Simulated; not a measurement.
A set of 12 reactions (ligand exchange), with CCSD(T)/CBS values in kJ/mol:

| reaction | ΔE |
| --- | --- |
| `OB(Br)O[SiH3]` + `NCCO` → `OCCN[SiH3]` + `OB(O)Br` | 47.1 |
| `O[SiH2][NH][AlH2]` + H₂S → `O[SiH2]S` + `[NH2][AlH2]` | 3.8 |
| `CO[CH2][AlH][GaH2]` + `NBO` → `OB[NH][GaH2]` + `CO[CH2][AlH2]` | 7.1 |
| `[SiH3]O[SiH2]S` + `CC(F)S` → `CC(F)S[SiH3]` + `O[SiH2]S` | 52.4 |
| `C[SiH](F)BS` + `BBO` → `BBO[SiH](C)F` + `BS` | -128.7 |
| `[F][GeH2][AlH2]` + `NC[SiH2]N` → `NC[SiH2][NH][AlH2]` + `[F][GeH3]` | -85.5 |
| `[CH3][Ge]([CH3])([F])[F]` + NH₃ → `[CH3][Ge]([NH2])([F])[F]` + CH₄ | -25.9 |
| `[SiH3][CH]1[NH][GeH2]1` + `O[Si]1(O)CO1` → `O[Si]1(O[SiH3])CO1` + `[CH2]1[NH][GeH2]1` | -96.3 |
| `S=CBS` + CH₃NH₂ → `CNBS` + `C=S` | -103.6 |
| `O[Si](O)(O)F` + `O[SiH2]F` → `O[Si](O)(O)O[SiH2]F` + H–F | 20.9 |
| `[F][GeH2][AlH2]` + `[SiH3]S` → `[AlH2][S][SiH3]` + `[F][GeH3]` | -107.4 |
| `C=C=[C]([AlH2])[SiH3]` + `O[SiH2][AlH2]` → `[AlH2][O][SiH2][AlH2]` + `C=C=C[SiH3]` | -120.1 |

Program: an electronic-structure code. Geometries: PBE0-D4/def2-TZVP. ΔE: electronic, gas phase. CCSD(T)/CBS is the MP2 limit (def2-TZVPP, def2-QZVPP) plus CCSD(T) − MP2 in def2-TZVPP, frozen cores. This one scheme is used for every species. Functionals use def2-TZVPP. B3LYP here is the variant with VWN-RPA as its local correlation; programs differ in this. For Br, Ga, Ge outer-core shells are correlated without core-valence functions, which leaves a few kJ/mol of doubt a bond. Scalar relativity is left out up to krypton. One conformer a species, not always the lowest. Close contacts that the SMILES don't draw, and that count in the energies: Ga···O 2.22 Å in `CO[CH2][AlH][GaH2]`; Ga···O 2.21 Å in `OB[NH][GaH2]`.

Give the mean, mean absolute and largest difference (level minus CCSD(T)/CBS, kJ/mol) for: PBE-D4, r2SCAN-D4, B3LYP-D4, B2PLYP, PBE, B3LYP, HF/def2-TZVPP, CCSD/def2-TZVPP, CCSD(T)/def2-TZVPP, HF/def2-QZVPP, MP2/def2-QZVPP, SCS-MP2/def2-QZVPP, HF/CBS(def2), CCSD/CBS(def2). (Estimate.)

Computed: 
```csv
level,mean,mean absolute,largest
PBE-D4,5.6,12.0,23.7
r2SCAN-D4,0.4,3.3,7.1
B3LYP-D4,0.3,3.0,6.7
B2PLYP,-1.2,3.6,8.2
PBE,5.7,12.2,22.2
B3LYP,0.4,5.4,12.5
HF/def2-TZVPP,-6.8,13.8,-27.1
CCSD/def2-TZVPP,-1.2,3.6,6.2
CCSD(T)/def2-TZVPP,-0.5,1.6,3.1
HF/def2-QZVPP,-7.2,15.0,-29.3
MP2/def2-QZVPP,-2.6,3.3,-10.0
SCS-MP2/def2-QZVPP,-3.2,5.1,-10.7
HF/CBS(def2),-7.3,15.2,-29.6
CCSD/CBS(def2),-0.7,2.3,-4.0
```

The largest T1 diagnostic in the set is 0.017, for `S=CBS` (customary mark 0.02).

CCSD(T)/CBS is a level of theory with its own doubt, and the functionals carry their triple-zeta basis error, so these figures describe this set and don't rank the functionals.

Wall times of runs on species here (2 to 14 atoms): PBE-D4/def2-TZVPP single point (45 runs), 0.2 to 14 s each on 2 to 4 threads, plus one NVIDIA H100 GPU for 3 of the runs; r2SCAN-D4/def2-TZVPP single point (45 runs), 0.45 to 14 s each on 2 to 4 threads, plus one NVIDIA H100 GPU for 3 of the runs; MP2/def2-QZVPP single point (35 runs), 3.6 to 46 s each on 2 to 4 threads, plus one NVIDIA H100 GPU for 4 of the runs; PBE0-D4/def2-TZVP vibrational analysis (38 runs), 1.2 s to 4.9 min each on 2 to 4 threads, plus one NVIDIA H100 GPU for 2 of the runs. They ran on various AMD EPYC, Arm Neoverse and Intel Xeon processors (where recorded). Some hosts and some GPUs were shared with other jobs. The program was a development build.
